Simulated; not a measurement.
B3LYP has the VWN-RPA correlation part, as in Gaussian. 

# adamantane-like cage (HGe)3(phenylGe)O6 (charge 0, multiplicity 1)

Level of theory: the program with B3LYP-D3(BJ)/def2-SVP // PBE0-D3(BJ)/def2-SVP.

HOMO: -7.41 eV
dipole moment: 1.79 D
LUMO: -1.09 eV
HOMO–LUMO gap: 6.32 eV
total energy: -8991.7961 Ha

```xyz
24

Ge    -0.2441    -0.2907    -0.2709
Ge    -0.2907    -2.4313    -2.4314
Ge    -2.3966    -0.2604    -2.4067
Ge    -2.4085    -2.4162    -0.2741
O      0.6583    -1.3800    -1.3609
O     -1.3028     0.6586    -1.3486
O     -1.3120    -1.3749     0.6599
O     -3.3348    -1.3196    -1.3270
O     -1.3690    -3.3636    -1.3641
O     -1.3555    -1.3453    -3.3579
H      0.5658    -3.3148    -3.3198
H     -3.2732     0.6269    -3.2713
H     -3.2955    -3.2838     0.5999
C      0.8405     0.8201     0.8330
C      1.3560     0.3284     2.0380
C      2.1519     1.1461     2.8371
C      2.4298     2.4535     2.4382
C      1.9099     2.9489     1.2428
C      1.1135     2.1353     0.4395
H      1.1297    -0.6922     2.3568
H      2.5547     0.7622     3.7773
H      3.0541     3.0931     3.0669
H      2.1231     3.9754     0.9356
H      0.6952     2.5240    -0.4924
```
